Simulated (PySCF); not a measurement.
A GIAO shielding run with PySCF 2.14 (density fitting, non-relativistic, gas phase) on SMILES CCO[C@@H](C)[SiH2][SiH](F)F, C4H12F2OSi2:

```
$ OMP_NUM_THREADS=1 python probes_run.py task.json out

{"job": {"kind": "nmr", "xc": "PBE0", "basis": "pcSseg-1"}, "charge": 0, "multiplicity": 1}
C     -1.896850     1.842336     0.414341
C     -1.640968     0.343993     0.433298
O     -0.374685     0.099438    -0.139462
C      0.200402    -1.183985     0.104400
C     -0.471284    -2.295053    -0.690422
Si     2.022833    -0.820927    -0.380020
Si     2.066189     1.444737    -0.027186
F      3.596914     1.951452    -0.063822
F      1.713709     1.817956     1.496205
H     -1.888272     2.205647    -0.609531
H     -2.861779     2.060751     0.863320
H     -1.116757     2.352744     0.972354
H     -1.654710    -0.030396     1.468163
H     -2.422169    -0.182977    -0.133624
H      0.107375    -1.414934     1.177551
H     -1.490980    -2.474827    -0.352079
H     -0.496063    -2.031210    -1.744868
H      0.096738    -3.214224    -0.574792
H      2.225962    -1.184467    -1.790757
H      2.916648    -1.708613     0.385341
H      1.358826     2.439499    -0.808880
```

Hardware: 1 thread of an Arm Neoverse V2, shared host. The job also computes population analyses, field gradients.

Task: How large is the calculation?

Result: 90 electrons, 227 basis functions and 1225 auxiliary functions.

Task: How long does it take, and how much memory does it need?

Result: 61 s of wall time, with 13 SCF cycles and 4 response iterations; peak memory 1.1 GiB. Times on a shared host scatter by some tens of per cent.
